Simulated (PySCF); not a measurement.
Cl$_{3}$Hf (SMILES [Cl][Hf]([Cl])[Cl]), doublet, geometry from GFN2-xTB (such geometries of metal compounds can be far from the true shape) (the multiplicity is a formal guess) (core potentials on Hf), with bond 3-1 at 1.5 times its length.

Here is a job for PySCF.
```python
from pyscf import gto, scf, dft

mol = gto.M(
    atom='''
Hf    0.010519    0.029146    0.019842
Cl    2.090261   -0.419428   -0.588395
Cl   -1.294743   -1.475412    2.674973
Cl   -1.275159    1.269880   -1.285572
''',
    basis='def2-sv(p)',
    ecp={'Hf': 'def2-sv(p)'},
    charge=0,
    spin=1,
    verbose=4,
)

mf = dft.UKS(mol)
mf.xc = 'b3lyp'
mf.kernel()
mo_i, mo_e, stable_i, stable_e = mf.stability(internal=True, external=False, return_status=True, nroots=6, tol=1e-6)
print('internally stable:', stable_i, ' externally stable:', stable_e)
if not stable_i:
    umf = mf.copy()
    umf.scf_summary = {}
    umf.kernel(umf.make_rdm1(mo_i, mf.mo_occ))
```

Q: Give the nuclear repulsion energy at the level B3LYP/def2-SV(P) run with PySCF.

A: 233.4985 Eh

Q: What is the computed total energy (B3LYP/def2-SV(P))?

A: -1428.3377 Eh

These values belong to the state on which the SCF converged, which isn't shown to be the lowest.

Q: Roughly what does it cost on one core?

A: around 90 core-seconds (rough).
